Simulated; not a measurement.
All-electron atom: Pb+ in [Hg] 6p1.

Method: Dirac Kohn-Sham, PBE, spin-unpolarised, spherical densities, finite nucleus; open shells are shared between the two j in proportion to 2j + 1; Fermi nuclear charge, rms radius 5.5012 fm; computed with a radial shooting solver on a logarithmic mesh with Libxc functionals.

Energy parts (hartree):
| part | energy |
|---|---|
| total | -20922.3935 |
| kinetic | 24328.4517 |
| electron-nucleus | -52910.7900 |
| Hartree | 8049.8820 |
| exchange-correlation | -389.9373 |

Orbitals (lengths in bohr, moments of r in powers of bohr; r(max) is where P^2 peaks):
orbital      occ.  eigenvalue (hartree)    r(max)      <r^2>  small-component weight
1s1/2           2             -3231.186  0.009845  0.0003576                9.78e-02
2s1/2           2             -577.7066   0.05739   0.005367                2.26e-02
2p1/2           2             -555.0495   0.04198   0.003775                2.27e-02
2p3/2           4             -474.5954   0.04970   0.004956                1.99e-02
3s1/2           2             -138.8782    0.1615    0.03477                7.59e-03
3p1/2           2             -128.5949    0.1504    0.03159                7.54e-03
3p3/2           4             -110.6447    0.1660    0.03792                6.75e-03
3d3/2           4             -93.64843    0.1289    0.02892                6.63e-03
3d5/2           6             -89.82806    0.1331    0.03064                6.42e-03
4s1/2           2             -31.65673    0.3629     0.1668                2.61e-03
4p1/2           2             -27.19480    0.3603     0.1691                2.52e-03
4p3/2           4             -22.80114    0.3919     0.2003                2.21e-03
4d3/2           4             -15.51048    0.3832     0.2083                2.01e-03
4d5/2           6             -14.69032    0.3928     0.2190                1.93e-03
5s1/2           2              -5.56013    0.7902     0.8187                7.02e-04
4f5/2           6              -5.25378    0.3477     0.2435                1.57e-03
4f7/2           8              -5.06889    0.3521     0.2503                1.54e-03
5p1/2           2              -4.03690    0.8284     0.9402                6.15e-04
5p3/2           4              -3.21633    0.9054      1.140                5.18e-04
5d3/2           4              -1.11599     1.054      1.886                3.26e-04
5d5/2           6              -1.02070     1.087      2.033                3.04e-04
6s1/2           2              -0.70489     1.947      5.706                1.06e-04
6p1/2    0.333333              -0.41261     2.313      8.758                6.70e-05
6p3/2    0.666667              -0.34460     2.605      11.08                5.21e-05
7s1/2           0              -0.16322     5.303      38.28                1.77e-05

The highest occupied level is 6p3/2 at -9.377 eV. The density falls to 0.001 e/bohr^3 at r = 4.22 bohr. Summed over all electrons, <r^2> = 57.25 bohr^2, which gives a Langevin (diamagnetic) susceptibility term of -45.3 x 10^-6 cm^3/mol. The electron density at the nucleus is 2.736e+06 e/bohr^3.

Run on one thread of a shared host, so times are rough (Arm Neoverse V2): 0.19 s of CPU time, 0.19 s wall, 15 iterations on 2398 mesh points.
